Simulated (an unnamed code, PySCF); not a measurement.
Reaction 2 R1 → P1 + P2, each structure at its B3LYP-D3(BJ)/def2-TZVP stationary point, reached from a drawn start (curvature not checked).
P1: I4Zr (SMILES [I][Zr]([I])([I])[I]), charge 0, multiplicity 1.
R1, I3Zr (SMILES [I][Zr]([I])[I]) (charge 0, multiplicity 2):
```xyz
4

Zr     0.0000     0.0000    -0.0017
I      2.7038    -0.0098    -0.0084
I     -1.3434     2.3465    -0.0014
I     -1.3604    -2.3367     0.0116
```
P2, I2Zr (SMILES [I][Zr][I]) (charge 0, multiplicity 1):
```xyz
3

Zr     0.002     0.003    -0.588
I      2.531    -0.006     0.304
I     -2.533     0.002     0.284
```

P less R. No zero-point or thermal terms; singlets are restricted closed shells; open shells are unrestricted; no spin–orbit coupling. The spin states of the d-block species are the ones drawn and need not be the lowest.

Frozen-core correlation throughout. In cc and def2 sets filled d and f shells under p-block atoms count as core. CBS(a, b) extrapolates the correlation energy as X⁻³ and adds the Hartree–Fock energy of set b.

Run with the unnamed code (Gaussian orbitals); PySCF for the D3 term. Each number belongs to the level named beside it. Elements past Kr take the def2 small-core potentials, without spin–orbit coupling.

**Question.** What is the computed reaction energy (B3LYP-D3(BJ)/def2-TZVPP)?

**Answer.** 20.7 kcal/mol

**Question.** What is the computed reaction energy (MP2/CBS(def2-TZVPP, def2-QZVPP) + ΔCCSD(T)/def2-TZVPP)?

**Answer.** 15.1 kcal/mol

The unnamed code is a quantum-chemistry and plane-wave program.
